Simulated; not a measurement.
The Al1–H2 bond of AlH6N (SMILES N.[AlH3]) is stretched (multiplicity 1, the rest rigid).
Geometry at rest (charge 0, multiplicity 1):
```xyz
8

Al    -0.646    -0.109     0.477
H      0.067    -0.815     1.718
H     -1.093     1.414     0.653
H     -1.525    -1.027    -0.489
N      1.008     0.169    -0.743
H      0.747     0.623    -1.614
H      1.445    -0.719    -0.973
H      1.705     0.750    -0.286
```

Correlated levels freeze the cores.

Run with an electronic-structure code.

FIC-MRCISD+Q on CASSCF(2,2)/cc-pV(T+d)Z, total energies (hartree):

| R (Å) | CASSCF | MRCISD | weight c² of the reference |
|---|---|---|---|
| 1.597 | -299.920609 | -300.246742 | 0.90320 |
| 2.794 | -299.841543 | -300.157805 | 0.90479 |
| 5.109 | -299.793367 | -300.105122 | 0.90594 |

Question: Add the Davidson correction (E_MRCISD − E_CASSCF)(1 − c²)/c² and give the energies above the first point at the three levels.

Answer: 
Corrections (hartree): -0.034952, -0.033279, -0.032367. Above the first point (kcal/mol):
- R = 2.794 Å: CASSCF 49.6, MRCISD 55.8, with the correction 56.9
- R = 5.109 Å: CASSCF 79.8, MRCISD 88.9, with the correction 90.5
